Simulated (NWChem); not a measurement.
Molecule: BPH6; SMILES of its parts B.P

```xyz
8

B      0.0000     0.0000    -1.3758
H      0.8435     0.8435    -1.6665
H      0.3087    -1.1522    -1.6665
H     -1.1522     0.3087    -1.6665
P      0.0000     0.0000     0.5461
H      1.2130    -0.3250     1.2290
H     -0.8879    -0.8879     1.2290
H     -0.3250     1.2130     1.2290
```
Atoms are numbered in this order, from 1.

Program: NWChem. Coordinates come from a PBE-D3(BJ)/def2-SVP optimisation. Level B3LYP/def2-TZVP: energy and gradient; each run changes one setting, and changes count from the defaults (medium grid, exact Coulomb integrals, symmetry on).

Q: Which setting moves the energy most, and by about how much (defaults; symmetry off; Becke weights; tight SCF thresholds and tolerances; coarse grid; extra-fine grid)?

A: coarse grid, by about 60 μHa.
```csv
setting,size of the energy change (μHa),largest change of a gradient component (μHa/bohr)
defaults,< 10,< 30
tight SCF thresholds and tolerances,< 10,< 30
Becke weights,< 10,< 30
coarse grid,60,200
extra-fine grid,< 10,< 30
symmetry off,< 10,other frame
```
